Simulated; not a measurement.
Born–Oppenheimer molecular dynamics of C2H6FNOSi (12 atoms, charge 0, multiplicity 1). It starts from a relaxed structure.

Theory: UKS PBE/STO-3G.

```yaml
ensemble: NVE (velocity Verlet)
time_step: 1 fs
steps_asked: 131
starting_velocities_drawn_for: 1500 K
masses: H 3.016 u
seed: 242622
```

Frames 5 fs apart, positions in Å, forces in eV/Å.

Velocities at 40.0 fs (Å/ps):

```
C -16.25 -4.59 -3.79
C 2.56 4.53 4.08
N 1.94 -6.21 2.78
O -0.32 -1.67 0.21
Si 0.30 1.86 -1.90
F 0.24 -0.81 2.24
H 8.88 -5.34 -24.76
H 11.18 10.06 22.21
H 17.64 22.87 -11.09
H 10.10 3.03 8.67
H -1.14 -0.80 1.84
H -3.84 -4.04 -8.48
```

```xyz
12
Properties=species:S:1:pos:R:3:forces:R:3 time_fs=40.0 energy_less_start_eV=1.261 T=533
C -0.865 -0.621 -0.495 -1.33 -1.45 1.69
C -0.097 -0.032 0.633 0.48 1.88 -1.97
N 0.548 -0.885 1.462 0.82 -1.24 1.46
O 0.157 1.264 0.670 -0.91 -0.03 2.37
Si 0.910 2.098 -0.834 0.56 -1.24 -1.21
F -0.305 1.579 -1.960 -0.18 -0.10 0.83
H -1.893 -0.774 0.049 1.17 0.09 -2.13
H -0.355 -1.610 -0.761 -1.07 1.12 -0.24
H -0.723 0.307 -1.129 -0.97 -0.01 -2.48
H 0.171 -1.859 1.607 0.12 0.31 0.27
H 0.869 -0.323 2.257 0.98 -0.25 1.73
H 1.608 0.712 -0.990 0.34 0.92 -0.32
12
Properties=species:S:1:pos:R:3:forces:R:3 time_fs=45.0 energy_less_start_eV=1.140 T=632
C -0.934 -0.638 -0.506 5.66 3.82 -1.07
C -0.086 -0.004 0.633 -1.18 -2.02 -1.41
N 0.567 -0.913 1.487 1.11 2.66 1.00
O 0.151 1.259 0.689 -0.02 1.54 1.85
Si 0.914 2.102 -0.848 0.83 -0.84 -0.49
F -0.306 1.574 -1.944 -0.70 -0.35 0.35
H -1.868 -0.806 -0.122 -3.87 -0.59 0.69
H -0.339 -1.537 -0.669 -0.48 -0.86 -0.96
H -0.684 0.381 -1.253 -1.45 -2.18 -0.27
H 0.211 -1.860 1.662 -0.67 -0.95 0.23
H 0.898 -0.347 2.321 0.39 -1.00 0.18
H 1.603 0.729 -1.042 0.37 0.76 -0.10
12
Properties=species:S:1:pos:R:3:forces:R:3 time_fs=50.0 energy_less_start_eV=0.582 T=1056
C -0.923 -0.594 -0.529 -0.64 0.69 -0.48
C -0.094 -0.006 0.607 -0.04 -0.49 1.24
N 0.601 -0.908 1.528 -0.75 -0.28 -0.13
O 0.143 1.274 0.734 0.03 0.69 0.68
Si 0.925 2.099 -0.866 -0.03 -0.20 0.06
F -0.315 1.565 -1.924 -0.74 -0.09 -0.19
H -2.038 -0.863 -0.283 2.03 0.93 -0.35
H -0.363 -1.522 -0.651 -0.24 -0.98 -1.13
H -0.750 0.300 -1.403 -0.42 -1.35 1.08
H 0.213 -1.903 1.730 0.22 1.41 -0.44
H 0.960 -0.437 2.409 -0.06 -0.12 -0.34
H 1.628 0.802 -1.104 0.64 -0.21 0.00
12
Properties=species:S:1:pos:R:3:forces:R:3 time_fs=55.0 energy_less_start_eV=0.926 T=795
C -0.912 -0.541 -0.562 -2.13 -5.00 -0.01
C -0.103 -0.017 0.604 1.25 2.16 2.46
N 0.624 -0.903 1.566 -1.17 -0.40 -1.42
O 0.135 1.298 0.790 -0.17 -0.93 -0.48
Si 0.935 2.094 -0.884 -0.99 -0.13 0.16
F -0.333 1.555 -1.906 -0.08 0.48 -0.20
H -2.095 -0.857 -0.454 3.10 1.41 0.48
H -0.412 -1.568 -0.718 -0.78 1.08 -0.53
H -0.848 0.121 -1.481 0.79 0.95 0.35
H 0.222 -1.862 1.767 -0.15 0.18 -0.47
H 1.020 -0.537 2.473 -0.22 0.85 -0.41
H 1.703 0.861 -1.166 0.57 -0.64 0.07
12
Properties=species:S:1:pos:R:3:forces:R:3 time_fs=60.0 energy_less_start_eV=1.078 T=674
C -0.933 -0.572 -0.595 3.52 -1.54 0.78
C -0.091 0.009 0.645 0.22 0.66 0.64
N 0.629 -0.900 1.583 -0.30 1.15 -1.21
O 0.126 1.311 0.839 -0.01 -0.71 -1.00
Si 0.938 2.088 -0.901 -0.70 -0.49 0.04
F -0.352 1.551 -1.890 0.40 0.57 -0.07
H -1.952 -0.752 -0.583 -3.46 -0.19 1.71
H -0.511 -1.554 -0.828 0.40 -0.57 -0.02
H -0.887 0.009 -1.531 1.44 1.80 -0.08
H 0.214 -1.815 1.770 -0.86 -1.52 -0.24
H 1.062 -0.576 2.500 -0.40 0.85 -0.83
H 1.817 0.877 -1.221 -0.25 -0.01 0.28
12
Properties=species:S:1:pos:R:3:forces:R:3 time_fs=65.0 energy_less_start_eV=1.033 T=707
C -0.902 -0.633 -0.614 -0.01 2.45 0.17
C -0.074 0.045 0.699 -0.73 -2.40 -1.47
N 0.626 -0.887 1.578 -1.23 -1.50 -0.65
O 0.116 1.315 0.875 0.28 0.88 -0.97
Si 0.935 2.078 -0.917 0.07 -0.25 0.19
F -0.367 1.553 -1.875 0.35 0.21 -0.23
H -2.006 -0.643 -0.588 -0.15 -0.13 1.31
H -0.581 -1.590 -0.944 0.89 -1.95 0.33
H -0.817 0.026 -1.572 1.13 0.60 1.54
H 0.156 -1.850 1.749 0.53 1.21 -0.46
H 1.075 -0.548 2.470 -0.20 0.55 -0.14
H 1.913 0.890 -1.254 -0.93 0.34 0.38
12
Properties=species:S:1:pos:R:3:forces:R:3 time_fs=70.0 energy_less_start_eV=1.227 T=562
C -0.861 -0.656 -0.628 -2.34 0.36 0.37
C -0.071 0.040 0.725 -0.89 -1.73 -2.54
N 0.605 -0.892 1.563 -0.03 0.14 -0.01
O 0.110 1.328 0.895 0.26 -0.12 -1.21
Si 0.933 2.066 -0.931 0.37 0.59 0.85
F -0.377 1.558 -1.863 0.16 -0.18 -0.47
H -2.101 -0.552 -0.495 3.74 -0.58 -0.02
H -0.593 -1.738 -1.022 -0.29 1.92 1.66
H -0.662 0.095 -1.504 0.06 -0.11 1.08
H 0.127 -1.819 1.698 0.17 -0.01 0.13
H 1.068 -0.480 2.422 -0.29 -0.25 -0.09
H 1.939 0.925 -1.259 -0.91 -0.04 0.26
12
Properties=species:S:1:pos:R:3:forces:R:3 time_fs=75.0 energy_less_start_eV=0.986 T=743
C -0.859 -0.668 -0.633 1.46 0.60 1.76
C -0.084 0.003 0.702 -0.36 0.81 -2.00
N 0.584 -0.894 1.547 0.61 1.18 -0.19
O 0.108 1.339 0.896 0.03 -2.23 -1.81
Si 0.933 2.059 -0.938 -0.02 1.64 1.54
F -0.385 1.561 -1.857 0.12 -0.49 -0.43
H -1.938 -0.505 -0.399 0.18 -0.35 -0.52
H -0.620 -1.761 -0.981 -0.22 1.97 1.23
H -0.502 0.159 -1.358 -1.13 -0.45 -0.55
H 0.109 -1.794 1.656 -0.25 -1.35 0.61
H 1.041 -0.428 2.370 -0.12 -0.48 0.34
H 1.897 0.953 -1.244 -0.30 -0.85 0.02
12
Properties=species:S:1:pos:R:3:forces:R:3 time_fs=80.0 energy_less_start_eV=1.164 T=612
C -0.824 -0.663 -0.606 3.58 3.86 2.12
C -0.103 -0.021 0.642 1.27 1.36 0.48
N 0.568 -0.884 1.526 -0.86 -1.69 -0.36
O 0.106 1.318 0.871 -0.15 -2.22 -2.07
Si 0.933 2.066 -0.932 -0.28 1.59 1.46
F -0.391 1.558 -1.857 0.24 -0.51 -0.14
H -1.791 -0.475 -0.330 -4.18 0.49 -0.06
H -0.656 -1.661 -0.850 0.92 -2.58 -0.42
H -0.428 0.189 -1.254 -1.48 -0.31 -1.94
H 0.085 -1.844 1.658 0.95 1.09 0.29
H 1.004 -0.409 2.347 0.01 -0.14 0.65
H 1.829 0.918 -1.226 -0.01 -0.93 0.00
12
Properties=species:S:1:pos:R:3:forces:R:3 time_fs=85.0 energy_less_start_eV=0.712 T=955
C -0.739 -0.599 -0.541 -4.85 -1.19 -0.88
C -0.096 -0.020 0.593 2.82 0.57 3.40
N 0.543 -0.895 1.503 0.66 0.34 1.14
O 0.103 1.267 0.815 0.27 0.50 -1.11
Si 0.931 2.085 -0.915 -0.06 -0.04 0.70
F -0.395 1.549 -1.858 0.30 -0.14 -0.06
H -1.887 -0.423 -0.284 1.93 -0.39 -1.20
H -0.634 -1.695 -0.733 0.49 0.68 0.05
H -0.465 0.199 -1.297 -0.81 0.17 -1.77
H 0.121 -1.836 1.684 -0.03 -0.18 0.06
H 0.963 -0.409 2.361 -0.44 -0.53 -0.58
H 1.755 0.818 -1.206 -0.28 0.20 0.23
12
Properties=species:S:1:pos:R:3:forces:R:3 time_fs=90.0 energy_less_start_eV=0.899 T=813
C -0.737 -0.549 -0.495 -4.17 -3.50 -4.43
C -0.039 -0.012 0.603 0.55 -2.01 0.73
N 0.528 -0.903 1.497 1.36 0.00 1.57
O 0.104 1.227 0.745 1.27 5.02 0.89
Si 0.928 2.104 -0.891 -0.10 -1.57 0.03
F -0.395 1.538 -1.861 0.13 0.35 -0.34
H -1.874 -0.396 -0.319 1.46 -0.31 -0.26
H -0.573 -1.702 -0.620 -0.22 2.16 -0.07
H -0.566 0.210 -1.458 -0.01 -0.69 1.28
H 0.157 -1.839 1.714 -0.62 -0.82 -0.34
H 0.897 -0.443 2.348 0.49 0.26 0.64
H 1.661 0.732 -1.168 -0.13 1.10 0.31
12
Properties=species:S:1:pos:R:3:forces:R:3 time_fs=95.0 energy_less_start_eV=1.125 T=642
C -0.802 -0.559 -0.527 3.65 0.62 -1.80
C 0.027 -0.032 0.624 -2.73 0.87 -3.82
N 0.535 -0.914 1.519 1.00 -1.92 2.18
O 0.124 1.252 0.687 1.01 2.45 2.14
Si 0.924 2.110 -0.867 -0.58 -1.84 -0.61
F -0.393 1.532 -1.867 0.04 0.68 -0.37
H -1.794 -0.389 -0.371 -4.23 0.22 1.16
H -0.525 -1.577 -0.519 -0.29 -2.34 -1.15
H -0.668 0.173 -1.535 0.84 -0.58 1.92
H 0.152 -1.889 1.716 -0.01 0.78 -0.68
H 0.866 -0.460 2.382 0.70 0.29 0.99
H 1.562 0.726 -1.109 0.62 0.76 0.04
```

Of the whole run (131 fs, mean temperature of the second half 733 K): The conserved energy stayed within 1.8 meV per atom of its start (net change 0.84 meV per atom), so the integration is sound. The temperature averaged 0.49 of the 1500 K drawn at the start: a run that starts near a minimum puts about half its kinetic energy into the potential. A run of 0.13 ps of so small a system gives no equilibrium averages. Limits of this set-up: minimal basis.

Run time: 10 min on 1 CPU thread of a shared host.
